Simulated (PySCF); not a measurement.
C11H12.
Bonds: C1–C2 (double), C2–C3, C3–C4 (aromatic), C4–C5 (aromatic), C5–C6 (aromatic), C6–C7, C7–C8 (double), C7–C9, C6–C10 (aromatic), C10–C11 (aromatic), C3–C11 (aromatic). Hydrogens: H12, H13 on C1; H14 on C2; H15 on C4; H16 on C5; H17, H18 on C8; H19, H20, H21 on C9; H22 on C10; H23 on C11.

A GFN2-xTB structure was refined with PBE0-D3(BJ)/def2-SVP geometry optimisation, gas phase (PySCF 2.14.0). Its GFN2-xTB values:

```json
{"coordinate": "C1=C2", "GFN2-xTB": "1.328 Å"}
{"coordinate": "C1–H12", "GFN2-xTB": "1.077 Å"}
{"coordinate": "C1–H13", "GFN2-xTB": "1.077 Å"}
{"coordinate": "C2–C3", "GFN2-xTB": "1.456 Å"}
{"coordinate": "C2–H14", "GFN2-xTB": "1.084 Å"}
{"coordinate": "C3–C4", "GFN2-xTB": "1.396 Å"}
{"coordinate": "C4–C5", "GFN2-xTB": "1.378 Å"}
{"coordinate": "C4–H15", "GFN2-xTB": "1.079 Å"}
{"coordinate": "C5–C6", "GFN2-xTB": "1.396 Å"}
{"coordinate": "C5–H16", "GFN2-xTB": "1.080 Å"}
{"coordinate": "C6–C7", "GFN2-xTB": "1.471 Å"}
{"coordinate": "C7=C8", "GFN2-xTB": "1.330 Å"}
{"coordinate": "C7–C9", "GFN2-xTB": "1.502 Å"}
{"coordinate": "C8–H17", "GFN2-xTB": "1.076 Å"}
{"coordinate": "C8–H18", "GFN2-xTB": "1.077 Å"}
{"coordinate": "C9–H19", "GFN2-xTB": "1.089 Å"}
{"coordinate": "C1–C2–C3", "GFN2-xTB": "126.8°"}
{"coordinate": "C2–C3–C11", "GFN2-xTB": "119.0°"}
{"coordinate": "C4–C3–C11", "GFN2-xTB": "117.6°"}
{"coordinate": "C4–C5–C6", "GFN2-xTB": "121.3°"}
{"coordinate": "C5–C6–C7", "GFN2-xTB": "120.9°"}
{"coordinate": "C5–C6–C10", "GFN2-xTB": "117.7°"}
{"coordinate": "C6–C7–C9", "GFN2-xTB": "117.0°"}
{"coordinate": "C8–C7–C9", "GFN2-xTB": "121.3°"}
{"coordinate": "C1–C2–C3–C4", "GFN2-xTB": "-7°"}
{"coordinate": "C5–C6–C7–C8", "GFN2-xTB": "35°"}
```

Q: How do these coordinates change at the PBE0-D3(BJ)/def2-SVP level?

A: 
```json
{"coordinate": "C1–H12", "PBE0-D3(BJ)/def2-SVP (Å or °)": "1.093", "change": "+0.016"}
{"coordinate": "C8–H17", "PBE0-D3(BJ)/def2-SVP (Å or °)": "1.092", "change": "+0.016"}
{"coordinate": "C8–H18", "PBE0-D3(BJ)/def2-SVP (Å or °)": "1.093", "change": "+0.016"}
{"coordinate": "C1–H13", "PBE0-D3(BJ)/def2-SVP (Å or °)": "1.092", "change": "+0.015"}
{"coordinate": "C9–H19", "PBE0-D3(BJ)/def2-SVP (Å or °)": "1.102", "change": "+0.013"}
{"coordinate": "C4–H15", "PBE0-D3(BJ)/def2-SVP (Å or °)": "1.092", "change": "+0.013"}
{"coordinate": "C7=C8", "PBE0-D3(BJ)/def2-SVP (Å or °)": "1.343", "change": "+0.013"}
{"coordinate": "C2–H14", "PBE0-D3(BJ)/def2-SVP (Å or °)": "1.096", "change": "+0.012"}
{"coordinate": "C5–C6", "PBE0-D3(BJ)/def2-SVP (Å or °)": "1.408", "change": "+0.012"}
{"coordinate": "C5–H16", "PBE0-D3(BJ)/def2-SVP (Å or °)": "1.092", "change": "+0.012"}
{"coordinate": "C6–C7", "PBE0-D3(BJ)/def2-SVP (Å or °)": "1.482", "change": "+0.011"}
{"coordinate": "C1=C2", "PBE0-D3(BJ)/def2-SVP (Å or °)": "1.339", "change": "+0.011"}
{"coordinate": "C3–C4", "PBE0-D3(BJ)/def2-SVP (Å or °)": "1.406", "change": "+0.010"}
{"coordinate": "C2–C3", "PBE0-D3(BJ)/def2-SVP (Å or °)": "1.466", "change": "+0.010"}
{"coordinate": "C4–C5", "PBE0-D3(BJ)/def2-SVP (Å or °)": "1.385", "change": "+0.007"}
{"coordinate": "C7–C9", "PBE0-D3(BJ)/def2-SVP (Å or °)": "1.503", "change": "+0.001"}
{"coordinate": "C8–C7–C9", "PBE0-D3(BJ)/def2-SVP (Å or °)": "120.5", "change": "-0.8"}
{"coordinate": "C5–C6–C7", "PBE0-D3(BJ)/def2-SVP (Å or °)": "121.6", "change": "+0.7"}
{"coordinate": "C5–C6–C10", "PBE0-D3(BJ)/def2-SVP (Å or °)": "117.1", "change": "-0.6"}
{"coordinate": "C6–C7–C9", "PBE0-D3(BJ)/def2-SVP (Å or °)": "117.6", "change": "+0.6"}
{"coordinate": "C1–C2–C3", "PBE0-D3(BJ)/def2-SVP (Å or °)": "127.3", "change": "+0.5"}
{"coordinate": "C2–C3–C11", "PBE0-D3(BJ)/def2-SVP (Å or °)": "119.4", "change": "+0.4"}
{"coordinate": "C4–C3–C11", "PBE0-D3(BJ)/def2-SVP (Å or °)": "117.3", "change": "-0.3"}
{"coordinate": "C4–C5–C6", "PBE0-D3(BJ)/def2-SVP (Å or °)": "121.6", "change": "+0.3"}
{"coordinate": "C5–C6–C7–C8", "PBE0-D3(BJ)/def2-SVP (Å or °)": "23", "change": "-12"}
{"coordinate": "C1–C2–C3–C4", "PBE0-D3(BJ)/def2-SVP (Å or °)": "-2", "change": "+5"}
```

The energy falls by 1.9 kcal/mol over 9 energy and gradient evaluations, the largest force component goes from 0.0117 to 2.3e-04 Eh/bohr, and the atoms move by 0.148 Å rms after alignment. Among the bonds, C1–H12, C1–H13, C8–H17 and C8–H18 change most and about equally (+0.015 to +0.016 Å). Bonds longer at the end by more than 0.005 Å: 21 of 23; shorter: 0. Among the dihedrals that turn most is C5–C6–C7–C9, from -146° to -158°. Rotational constants go from 3357, 582.5, 508.7 to 3334, 575.2, 496.6 MHz.

The run used 214 basis functions and 63 SCF cycles in all. The run took 3.1 min of wall time on one thread, x86-64 server, on a shared host.

No frequency check. The numbers are those of one conformer.
